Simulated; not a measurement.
Input (RI-MP2/aug-cc-pV(Q+d)Z):
A basis named .json is the Basis Set Exchange file of that set.

Input:
```yaml
crystal:
  periodic: [false, false, false]
  atoms:
    - {symbol: Si, position_ang: [0.23221123, -0.14228547, 0.35668380]}
    - {symbol: F, position_ang: [-0.90078658, -0.95744892, -0.40825915]}
    - {symbol: F, position_ang: [0.39676744, 1.26628240, -0.36593023]}
    - {symbol: H, position_ang: [1.49823902, -0.87873003, 0.23656190]}
    - {symbol: H, position_ang: [-0.21302390, 0.09122531, 1.73756926]}
basis:
  gaussian:
    orbitals: aug-cc-pV_Q+d_Z.json
    fitting: {mean_field: def2-universal-jkfit, correlation: aug-cc-pVQZ-RIFIT.json}
magnetization: {spin_polarized: true, initial_magnetization: 2}
correlation: {method: mp2, electrons: outside_noble_gas}
```

End of the output:

```
integrals: 0.44 GiB planned
318 factors; integrals over basis functions are off by at most 5.9e0 eV
mean field: 1.02 GiB planned
mean field evaluation 1: about -13301.1158 eV, gradient 2.5e1 eV
mean field evaluation 2: about -13303.0019 eV, gradient 1.7e1 eV
mean field evaluation 4: about -13303.9477 eV, gradient 1.2e0 eV
mean field evaluation 8: about -13303.9802 eV, gradient 2.7e-6 eV
mean field evaluation 16: about -13304.0178 eV, gradient 6.7e-2 eV
mean field evaluation 32: about -13303.9802 eV, gradient 8.4e-4 eV
mean field evaluation 64: about -13304.0119 eV, gradient 2.5e-1 eV
mean field evaluation 96: about -13303.9677 eV, gradient 1.3e0 eV
mean field evaluation 128: about -13303.9802 eV, gradient 1.8e-2 eV
mean field -13304.01856244 eV, -488.9136643820 hartree, gradient 2.7e-6 eV, S^2 2.018890; 18 other end points of the search recorded, 0 dependent functions left out
7 core orbitals not correlated
690 factors; their error is unknown
reference -13304.01856244 eV, -488.9136643820 hartree; 11, 9 occupied and 323, 325 virtual orbitals, 690 factors
second order -18.83644891 eV of doubles, -0.00000000 eV of singles
Total energy: -13322.85501135 eV, -489.6058911115 hartree
```

This state (charge 0, triplet) is run at the relaxed geometry of the species with charge 0 and multiplicity 1, and is a spin state other than that species' own.
